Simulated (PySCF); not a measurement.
Computed properties of Al(F)2(OH)(SH2) (AlF2H3OS), SMILES S.[OH][Al]([F])[F] (of its parts, which are bonded in the computed structure), neutral, multiplicity 1

Al(F)2(OH)(SH2) (AlF₂H₃OS), SMILES S.[OH][Al]([F])[F] (of its parts, which are bonded in the computed structure), neutral, multiplicity 1. Coordinates come from a PBE0-D3(BJ)/def2-SVP optimisation. The structure was generated by enumeration; whether it is a known compound was not checked. Other conformers were not sampled. All values are computed for the isolated molecule unless a solvent is named; none is compared with measurement here.

**Structure.** All 18 harmonic modes at PBE0-D3(BJ)/def2-SVP (PySCF) are real, so it is a minimum.

**Vibrations.** The strongest infrared lines (harmonic, unscaled, degenerate partners summed) lie at 333 cm⁻¹ (171 km/mol, Al 67 %, F 14 %), 601 cm⁻¹ (167 km/mol, H 69 %, O 25 %), 924 cm⁻¹ (137 km/mol, Al 52 %, F 42 %). The softest mode is at 80 cm⁻¹ and the zero-point energy is 23.2 kcal/mol.

**Electronic structure.** ωB97X/def2-TZVP (PySCF) places the frontier levels at -11.50 and 1.48 eV, a gap of 12.98 eV, and gives a dipole moment of 3.62 D and a mean polarisability of 42.9 bohr³. PBE/def2-TZVP (PySCF) at the same geometry gives -7.17 and -1.79 eV, so its gap is 7.60 eV narrower. An orbital gap is neither the optical nor the fundamental gap.

**Excitations.** TDDFT-M06-2X/def2-SVPD (PySCF) has S1 at 7.11 eV (174 nm, f = 0.001, dark); the most intense of the 10 singlets computed lies at 9.33 eV (f = 0.28). T1 (TDA) is at 6.76 eV. TDDFT-PBE/def2-SVPD (PySCF) puts S1 at 5.70 eV. No vertical singlet excitation falls in the visible range (under 3.1 eV).

**NMR.** GIAO shifts at PBE0/pcSseg-1 (PySCF) (non-relativistic, atoms alike by connectivity averaged): ¹H from 1.2 to 3.5 ppm against TMS; ¹⁹F at -188.2 ppm against CFCl3.
